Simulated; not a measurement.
`B[O][Al]([Cl])[Cl]` + `C[SeH]` → `C[Se][Al]([Cl])[Cl]` + `BO`  (ligand exchange at the Al–O bond)

Program: an electronic-structure code. Geometries: PBE0-D4/def2-TZVP. ΔE: electronic, gas phase. CCSD(T)/CBS is the MP2 limit (def2-TZVPP, def2-QZVPP) plus CCSD(T) − MP2 in def2-TZVPP, frozen cores. This one scheme is used for every species. Functionals use def2-TZVPP. For Se outer-core shells are correlated without core-valence functions, which leaves a few kJ/mol of doubt a bond. Scalar relativity is left out up to krypton. Each species was taken in one conformer, which may not be the lowest.

Question: Is it downhill or uphill in electronic energy at CCSD(T)/CBS, and by how much? (Best estimate.)

Answer: the program gave: Uphill: ΔE = +8.6 kJ/mol.

Question: What do these levels give: revPBE-D4, BLYP-D4, r2SCAN0-D4, ωB97X-V, ωB97M-V, B2PLYP, PBE-QIDH, PBE0, HF/def2-SVP, MP2/def2-SVP, HF/CBS(def2), MP2/CBS(def2)? (Estimate.)

Answer: the program gave: revPBE-D4 -2.9, BLYP-D4 12.1, r2SCAN0-D4 10.5, ωB97X-V 13.5, ωB97M-V 11.5, B2PLYP 17.4, PBE-QIDH 6.9, PBE0 4.0, HF/def2-SVP 30.0, MP2/def2-SVP 11.0, HF/CBS(def2) 36.0, MP2/CBS(def2) 4.4 kJ/mol.

Largest T1 diagnostic among the species: 0.014.

From PBE to PBE0 (25 % exact exchange), in def2-TZVPP and without D4, ΔE moves by +3.7 kJ/mol. Leaving LDA and LC-ωPBE aside and taking each functional with its dispersion term where it has one, the values, not all of them listed here, spread over 24.8 kJ/mol, from PBE-D4 to CAM-B3LYP-D4.

Wall-clock times of runs on species here (5 to 8 atoms): revPBE-D4/def2-TZVPP single point (4 runs), 0.55 to 2.9 s each; LC-wPBE/def2-TZVPP single point (2 runs), 3.1 to 3.6 s each; wB97M-V/def2-TZVPP single point (4 runs), 2.7 to 17 s each; PBE0-D4/def2-TZVP vibrational analysis (4 runs), 13 s to 2.9 min each. They ran on 2 to 4 threads of Arm Neoverse V1 (where recorded). Some hosts were shared, so the times are rough. The program was a development build.
